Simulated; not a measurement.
Reactions of `CC(C)C(=O)CC(=O)C(C)(C)C`.

Computed with an electronic-structure code on PBE0-D4/def2-TZVP structures; ΔE is electronic, products minus reactants. CBS: MP2 limit from def2 TZ/QZ plus the TZ coupled-cluster correction, frozen cores. This one scheme is used for every species. Functionals use def2-TZVPP. Elements past krypton have def2 core potentials. For Cd outer-core shells are correlated without core-valence functions, which leaves a few kJ/mol of doubt a bond. One conformer a species, not always the lowest.

```json
{"reaction": "`CC(C)C(=O)CC(=O)C(C)(C)C` + H₂ → `CC(C)(C)C(=O)CC=O` + propane", "CCSD(T)/CBS(def2) (kJ/mol)": "-21"}
{"reaction": "`CC(C)C(=O)CC(=O)C(C)(C)C` + `C=O` → `CC(C)(C)C(=O)CC=O` + `CC(C)C=O`", "CCSD(T)/CBS(def2) (kJ/mol)": "-3"}
{"reaction": "`CC(C)C(=O)CC(=O)C(C)(C)C` + `[NH2][Cd][OH]` → `CC(C)[O][Cd][NH2]` + `CC(C)(C)C(=O)CC=O`", "CCSD(T)/CBS(def2) (kJ/mol)": "?"}
{"reaction": "`CC(C)C(=O)CC(=O)C(C)(C)C` + `N[Si](Cl)(Cl)Cl` → `CC(C)N[Si](Cl)(Cl)Cl` + `CC(C)(C)C(=O)CC=O`", "CCSD(T)/CBS(def2) (kJ/mol)": "51"}
```

Fill in the missing values. (Estimate.)

The calculation gave: `CC(C)C(=O)CC(=O)C(C)(C)C` + `[NH2][Cd][OH]` → `CC(C)[O][Cd][NH2]` + `CC(C)(C)C(=O)CC=O`: +67.2 kJ/mol.

Largest T1 diagnostic: 0.016, for `[NH2][Cd][OH]`.

Wall times of runs on species here: PBE0-D4/def2-TZVP vibrational analysis (8 runs), 0.15 s to 2.6 min each. They ran on 2 to 4 threads of various AMD EPYC, Arm Neoverse and Intel Xeon processors (where recorded), plus one NVIDIA H100 GPU for 2 of the runs. Some shared hosts and GPUs; development build.
